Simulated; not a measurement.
All-electron atom: Ra41+ in [Kr] 4d10 4f1 (the NIST ground configuration).

Calculated with a radial shooting solver on a logarithmic mesh with Libxc functionals: scalar-relativistic Kohn-Sham, BLYP, spin-polarised, spherical densities, finite nucleus; open shells are filled with parallel spins first (spin-orbit coupling, left out, can overturn this in heavy ions); Fermi nuclear charge, rms radius 5.7211 fm.

Energy parts (eV):
part                       energy
total                  -651713.48
kinetic                 756799.76
electron-nucleus      -1554027.03
Hartree                 155468.66
exchange-correlation     -9954.86

Orbitals (lengths in bohr, moments of r in powers of bohr; <r^-3> diverges for s and p1/2; r(max) is where P^2 peaks; r(90%) holds 90 % of the orbital's charge):
| orbital | occ. | eigenvalue (eV) | r(90%) | <r^-3> | r(max) |
|---|---|---|---|---|---|
| 1s down | 1 | -105873.9 | 0.0269 | - | 0.008785 |
| 1s up | 1 | -105873.9 | 0.0269 | - | 0.008785 |
| 2s up | 1 | -20886.93 | 0.0954 | - | 0.05167 |
| 2s down | 1 | -20886.86 | 0.0954 | - | 0.05167 |
| 2p up | 3 | -17883.23 | 0.0922 | 39400 | 0.04364 |
| 2p down | 3 | -17883.17 | 0.0922 | 39400 | 0.04364 |
| 3s up | 1 | -6480.273 | 0.230 | - | 0.1456 |
| 3s down | 1 | -6478.531 | 0.230 | - | 0.1456 |
| 3p up | 3 | -5633.253 | 0.239 | 9528 | 0.1472 |
| 3p down | 3 | -5631.442 | 0.239 | 9534 | 0.1471 |
| 3d up | 5 | -4854.345 | 0.224 | 1098 | 0.1201 |
| 3d down | 5 | -4852.956 | 0.224 | 1099 | 0.1200 |
| 4s up | 1 | -2733.002 | 0.461 | - | 0.3157 |
| 4s down | 1 | -2730.625 | 0.461 | - | 0.3157 |
| 4p up | 3 | -2433.027 | 0.488 | 2912 | 0.3314 |
| 4p down | 3 | -2430.818 | 0.488 | 2908 | 0.3314 |
| 4d up | 5 | -2128.346 | 0.500 | 324.1 | 0.3282 |
| 4d down | 5 | -2126.126 | 0.500 | 323.6 | 0.3282 |
| 4f up | 1 | -1832.062 | 0.477 | 78.98 | 0.2738 |
| 4f down | 0 | -1829.398 | 0.477 | 78.92 | 0.2739 |

The highest occupied level is 4f up at -1832.1 eV. Spin moment in Bohr magnetons: 1. For comparison, the ionisation energy in NIST's Atomic Spectra Database is 1880 eV (theoretical). In exact Kohn-Sham theory the highest level is minus the ionisation energy, but local and semilocal functionals leave it too shallow, through self-interaction and a potential that decays too fast; potentials with the right tail come closer. Summed over all electrons, <r^2> = 3.001 bohr^2, which gives a Langevin (diamagnetic) susceptibility term of -2.38 x 10^-6 cm^3/mol.

The calculation behind this took 0.22 s of wall time on one thread (processor not recorded).
